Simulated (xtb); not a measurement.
xtb input:

```bash
xtb mol.xyz --gfn 2 --ohess tight --chrg 1 --uhf 1
```
mol.xyz:
```
3

Zn    -0.03864185    -0.00392815    -0.02556008
Br    -0.19267787     1.80058922    -1.42651229
Br     0.24414494    -1.74658769     1.43311130
```

Q: What final total energy does it print?

A: -8.23060 Eh (GFN2-xTB).
